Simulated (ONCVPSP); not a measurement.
**Varying the ONCV potential for californium**

Base potential:

| Item | Value |
| --- | --- |
| Element | Cf |
| Generator | ONCVPSP 4.0.1 |
| Type | optimised norm-conserving Vanderbilt (ONCV) |
| Functional | LDA (Perdew-Zunger) |
| Relativity | scalar-relativistic |
| Frozen core | [Xe] 4f14 5d10 5f9 |
| Valence charge | 11 |
| Reference configuration | 6s2 6p6 6d1 7s2 |
| Partial waves | 6s+7s: rc 2.35 bohr, ncon 5, nbas 9, qcut 6.7 1/bohr, 2 projectors; 6p: rc 2.10 bohr, ncon 4, nbas 7, qcut 6.6 1/bohr, 3 projectors, debl 1.1 Ha; 6d: rc 3.10 bohr, ncon 4, nbas 9, qcut 6.1 1/bohr, 2 projectors, debl 1 Ha |
| Local potential | polynomial inside 1.60 bohr (lpopt 3, dvloc0 0 Ha) |
| Core correction | none |

All-electron outer shells of the reference configuration (LDA (Perdew-Zunger), scalar-relativistic, ld1.x):

```csv
shell,level (eV),outermost node (bohr),outermost maximum (bohr)
6s,-60.36,0.69,1.18
6p,-27.27,0.79,1.42
5f,-8.42,0.38,0.86
7s,-4.88,1.54,3.13
6d,-1.99,0.94,2.20
```

Cutoffs, loose and tight: the cutoffs (Ha) at which the residual kinetic energy of the hardest occupied pseudo-wave falls to 1 and 0.1 mHa per electron. They do not see the model core or the augmentation charge, which bear on the density cutoff. Test errors are all-electron minus pseudo excitation energies from the reference, over the configurations 6s2 6p6 6d1 7s1; 6s2 6p6 6d1 7s0; 6s2 6p6 6d0 7s0; 6s2 6p6 6d1 7s1.5. A dash means not determined; rows that change the core or the reference have their own tests. The largest error is taken over the tests solved by every variant that gives reliable tests at all: 6s2 6p6 6d1 7s0; 6s2 6p6 6d1 7s1; 6s2 6p6 6d1 7s1.5.

| change | outcome | cutoff, loose | cutoff, tight | bound ghosts | GHOST(+) flags above zero | largest test error (meV) |
| --- | --- | --- | --- | --- | --- | --- |
| base | generated | 15 Ha | 17 Ha | none | s | +11 |
| all radii scaled by about 0.78 (s 1.84, p 1.64, d 2.42 bohr); local potential polynomial inside 1.24 bohr (lpopt 3, dvloc0 0 Ha) | failed: ERROR pspot: first pseudo wave function has node, program will stop | – | – | – | – | – |
| all radii scaled by about 0.84 (s 1.98, p 1.76, d 2.60 bohr); local potential polynomial inside 1.34 bohr (lpopt 3, dvloc0 0 Ha) | failed: ERROR pspot: first pseudo wave function has node, program will stop | – | – | – | – | – |
| all radii scaled by about 1.03 (s 2.42, p 2.16, d 3.20 bohr); local potential polynomial inside 1.66 bohr (lpopt 3, dvloc0 0 Ha) | generated | 14 Ha | 17 Ha | none | s | +11 |
| all radii scaled by about 1.06 (s 2.50, p 2.24, d 3.30 bohr); local potential polynomial inside 1.70 bohr (lpopt 3, dvloc0 0 Ha) | generated | 13 Ha | 16 Ha | none | none | +10 |
| all radii scaled by about 1.14 (s 2.68, p 2.40, d 3.54 bohr); local potential polynomial inside 1.82 bohr (lpopt 3, dvloc0 0 Ha) | generated | 12 Ha | 15 Ha | none | none | +8.7 |
| all radii scaled by about 1.21 (s 2.86, p 2.54, d 3.76 bohr); local potential polynomial inside 1.94 bohr (lpopt 3, dvloc0 0 Ha) | generated | 11 Ha | 14 Ha | none | s | +4.0 |
| all radii scaled by about 1.25 (s 2.92, p 2.62, d 3.86 bohr); local potential polynomial inside 1.98 bohr (lpopt 3, dvloc0 0 Ha) | failed: ERROR pspot: first pseudo wave function has node, program will stop | – | – | – | – | – |
| all radii scaled by about 1.33 (s 3.12, p 2.78, d 4.12 bohr); local potential polynomial inside 2.12 bohr (lpopt 3, dvloc0 0 Ha) | generated | 8.7 Ha | 13 Ha | none | none | +13 |

(1) What comes out with this change to the base: all radii scaled by about 0.97 (s 2.28, p 2.04, d 3.00 bohr); local potential polynomial inside 1.56 bohr (lpopt 3, dvloc0 0 Ha)?

(2) What comes out with this change to the base: all radii scaled by about 0.91 (s 2.14, p 1.90, d 2.82 bohr); local potential polynomial inside 1.46 bohr (lpopt 3, dvloc0 0 Ha)?

Results:

(1) outcome: generated; cutoff, loose: 15 Ha; cutoff, tight: 18 Ha; bound ghosts: none; GHOST(+) flags above zero: s, p; largest test error (meV): +11.

(2) outcome: generated; cutoff, loose: 16 Ha; cutoff, tight: 19 Ha; bound ghosts: none; GHOST(+) flags above zero: s, p; largest test error (meV): +12.

Reading the sweep of the scale of all radii (base = 1) (base included, trends over the rows without a ghost): The loose cutoff falls from 16 Ha at 0.91 to 8.7 Ha at 1.33. A larger radius leaves more room for a smooth pseudo-wave, so fewer plane waves are needed; a smaller one forces it to follow the all-electron wave where it bends sharply. The generation fails at 0.78, 0.84, 1.25.

Run times: 11 timed runs behind this (3 unconverged or failed) lasted 0.26 to 5.8 s of wall time each (median 5.1 s), on one thread (processor not recorded).
